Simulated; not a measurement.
Reaction (formal hydrolysis of the Al–O bond): `C[O][Al]([OH])[O][SiH3]` + H₂O → `C[O][Al]([OH])[OH]` + silanol

Isolated molecules relaxed with PBE0-D4/def2-TZVP; ΔE leaves out vibrations. CCSD(T)/CBS is the MP2 limit (def2-TZVPP, def2-QZVPP) plus CCSD(T) − MP2 in def2-TZVPP, frozen cores. This one scheme is used for every species. DFT in def2-TZVPP. HSE06 is defined as in plane-wave codes. Each species was taken in one conformer, which may not be the lowest.

Is it downhill or uphill in electronic energy at CCSD(T)/CBS, and by how much? (Best estimate.)

The program gave: Uphill: ΔE = +26.3 kJ/mol.

What do these levels give: PBE0-D4, r2SCAN0-D4, ωB97M-V, PBE-QIDH, PBE0, r2SCANh, HSE06, BHLYP, LC-ωPBE, CCSD/def2-TZVPP, SCS-MP2/def2-QZVPP, MP2/CBS(def2)? (An estimate is asked.)

The program gave: PBE0-D4 23.4, r2SCAN0-D4 24.5, ωB97M-V 22.2, PBE-QIDH 23.7, PBE0 20.2, r2SCANh 21.7, HSE06 20.1, BHLYP 23.6, LC-ωPBE 20.3, CCSD/def2-TZVPP 25.8, SCS-MP2/def2-QZVPP 25.8, MP2/CBS(def2) 25.5 kJ/mol.

Largest T1 diagnostic among the species: 0.012.

From PBE to PBE0 (25 % exact exchange), in def2-TZVPP and without D4, ΔE moves by +4.0 kJ/mol. The D4 term adds +5.1 kJ/mol with B3LYP and +3.2 kJ/mol with PBE0; it sums over pairs of atoms, weighted by their polarisabilities, and B3LYP, whose exchange is more repulsive, gets the larger term.

B3LYP here is the variant with VWN-RPA as its local correlation; programs differ in this.

Wall-clock times of runs on species here (3 to 13 atoms): CCSD(T)/def2-QZVPP single point, 1.4 s on 2 threads; PBE0-D4/def2-TZVP vibrational analysis (4 runs), 0.8 s to 1.9 min each on 2 to 4 threads, plus one NVIDIA H100 GPU for one of the runs. They ran on AMD EPYC 7R13 or Arm Neoverse V1 (where recorded). Some hosts and some GPUs were shared, so the times are rough. The program was a development build.
